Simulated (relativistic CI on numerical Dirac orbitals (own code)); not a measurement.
**Radial parameters of Bk³⁰⁺**

Method of calculation: Dirac-Coulomb-Breit CI, orbitals from a KLI potential per configuration, model QED, unscaled Slater integrals (own radial code, finite nucleus).

Slater integrals F^k, G^k are unscaled and averaged over j, outside the closed core [Kr] 4d10; ζ comes from projecting the Hamiltonian with its Breit term on Σ l·s of the shell.

- 4f14 5s2 5p5: ζ(5p) = 517890 cm⁻¹; <r>(5p) = 0.6153, <r^2>(5p) = 0.4237 (bohr units).
- 4f14 5s2 5p4 5d: F^2(5p,5p) = 170420, ζ(5p) = 518940, F^2(5p,5d) = 160820, G^1(5p,5d) = 199640, G^3(5p,5d) = 127800, ζ(5d) = 54873 cm⁻¹; <r>(5p) = 0.615, <r^2>(5p) = 0.4233, <r>(5d) = 0.6676, <r^2>(5d) = 0.5007 (bohr units).
- 4f14 5s 5p5 5d: G^1(5s,5p) = 217690, ζ(5p) = 517390, G^2(5s,5d) = 148210, F^2(5p,5d) = 160860, G^1(5p,5d) = 199710, G^3(5p,5d) = 127830, ζ(5d) = 54835 cm⁻¹; <r>(5s) = 0.5663, <r^2>(5s) = 0.3575, <r>(5p) = 0.6147, <r^2>(5p) = 0.423, <r>(5d) = 0.6674, <r^2>(5d) = 0.5004 (bohr units).

Averages of the first 10 configurations, taken without configuration mixing, which lowers the lowest level and can move excited configurations by several eV; other configurations of the list can lie among them:

| Configuration | Parity | States | Average energy above the lowest level (eV) |
| --- | --- | --- | --- |
| 4f14 5s2 5p5 | odd | 6 | 32.9 |
| 4f14 5s 5p6 | even | 2 | 183.5 |
| 4f14 5s2 5p4 5d | even | 150 | 195.2 |
| 4f14 5s 5p5 5d | odd | 120 | 342.7 |
| 4f14 5s2 5p4 5f | odd | 210 | 354.2 |
| 4f14 5s2 5p4 5g | even | 270 | 492.5 |
| 4f14 5s 5p5 5f | even | 168 | 502.2 |
| 4f13 5s2 5p6 | odd | 14 | 347.5 |
| 4f14 5p6 5d | even | 10 | 497.9 |
| 4f14 5s2 5p4 6s | even | 30 | 381.0 |

The run behind this took 0.85 s of wall time on one thread of Intel Xeon 6975P-C (Granite Rapids). The host was shared with other jobs, which can slow a run.
